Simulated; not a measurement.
Program: an electronic-structure code. Geometries: PBE0-D4/def2-TZVP. ΔE: electronic, gas phase. CCSD(T)/CBS adds triple-zeta CCSD(T) − MP2 to the extrapolated MP2 energy (def2 sets, frozen cores). def2 core potentials past Kr. For Sn outer-core shells are correlated without core-valence functions, which leaves a few kJ/mol of doubt a bond. Scalar relativity is left out up to krypton. Each species was taken in one conformer, which may not be the lowest.

Reaction (redistribution): `C#C[BH][ZnH]` + `O[SiH2][SnH2][Cl]` → `O[SiH2][BH][ZnH]` + `C#[C][SnH2][Cl]`

`C#C[BH][ZnH]`:

Cartesian coordinates in Å:
```
C -0.305 1.891 0.906
C -0.082 1.011 0.100
B 0.186 -0.118 -0.842
Zn 0.157 -2.078 -0.151
H -0.500 2.673 1.603
H 0.411 0.166 -1.985
H 0.134 -3.545 0.369
```

`O[SiH2][SnH2][Cl]`:

Z-matrix (Å, degrees):
```
Si
Sn 1 2.578
O 1 1.640 2 104.8
H 1 1.487 2 109.2 3 120.8
H 1 1.483 2 111.9 3 -118.4
Cl 2 2.375 1 95.9 3 -15.4
H 2 1.706 1 119.4 3 94.7
H 2 1.706 1 119.7 3 -125.8
H 3 0.964 1 116.0 2 19.1
```

`O[SiH2][BH][ZnH]`:

```xyz
9

O    -0.423   -0.869    1.455
Si    0.891   -0.311    0.606
B     0.252    0.617   -1.037
Zn   -1.771    0.773   -1.471
H    -0.254   -1.338    2.273
H     1.695    0.621    1.460
H     1.796   -1.450    0.253
H     1.102    1.074   -1.751
H    -3.290    0.884   -1.787
```

`C#[C][SnH2][Cl]`:

Cartesian coordinates in Å:
```
C 0.274 -1.737 1.254
C 0.132 -0.801 0.508
Sn -0.107 0.790 -0.795
Cl -0.607 2.646 0.515
H 0.398 -2.561 1.920
H 1.351 1.131 -1.591
H -1.441 0.532 -1.810
```

| level | ΔE (kJ/mol) |
| --- | --- |
| CCSD/def2-TZVPP | 69.5 |
| HF/CBS(def2) | 69.3 |

(1) What does CCSD(T)/CBS give? (Estimate.)

Largest T1 diagnostic among the species: 0.016.

Answers

(1) Computed: +80.1 kJ/mol. The listed levels differ from it by -10.6, -10.8 kJ/mol.

From PBE to PBE0 (25 % exact exchange), in def2-TZVPP and without D4, ΔE moves by −8.0 kJ/mol.

CCSD(T)/CBS has its own doubt, a few kJ/mol and more with outer-core shells, so smaller differences from it don't rank the levels.

Wall-clock times of runs on species here (7 to 9 atoms): PBE0-D4/def2-TZVPP single point (4 runs), 2.4 to 8.5 s each on 2 to 4 threads; PBE0-D4/def2-TZVP relaxation (4 runs), 38 to 58 s each on 2 to 4 threads; CCSD(T)/def2-TZVPP single point (2 runs), 5.5 s to 2.8 min each on 2 to 4 threads, plus one NVIDIA H100 GPU for one of the runs; PBE0-D4/def2-TZVP vibrational analysis, 1.8 min on 2 threads. They ran on Arm Neoverse V1 or Arm Neoverse V2 (where recorded). Some hosts and some GPUs were shared with other jobs. The program was a development build.
